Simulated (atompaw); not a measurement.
**Pseudopotential generation for indium: PAW (atompaw), PBE, scalar-relativistic.**

| Item | Value |
| --- | --- |
| Element | In (Z = 49) |
| Generator | atompaw 4.2.0.5 |
| Type | PAW |
| Functional | PBE |
| Relativity | scalar-relativistic |
| Frozen core | [Kr] 4d10 |
| Valence charge | 3 |
| Reference configuration | 5s2 5p1 |
| Partial waves | 5s (bound); 5s channel at 1 Ry; 5p (bound); 5p channel at 1.25 Ry |
| Local potential | troulliermartins scheme with l = 2 at 1 Ry, radius 2.05 bohr |
| Core correction | smooth core density matched at 2.25 bohr |
| Augmentation charge | sinc compensation charge, radius 2.20 bohr; PAW radius 2.60 bohr; waves and projectors: bloechl |

All-electron outer shells of the reference configuration (PBE, scalar-relativistic, ld1.x):

```
shell  level (eV)  outermost node (bohr)  outermost maximum (bohr)
   4p      -78.13                   0.42                      0.82
   4d      -18.62                   0.40                      0.94
   5s       -8.21                   1.02                      2.16
   5p       -2.52                   1.14                      2.85
```

Question: Is a potential produced?

Answer: No. atompaw 4.2.0.5 stopped with "atompaw: terminating projector 1000": the iteration for the Blöchl projector did not settle.

The atompaw run behind this lasted 2.6 s of wall time on one thread (processor not recorded).
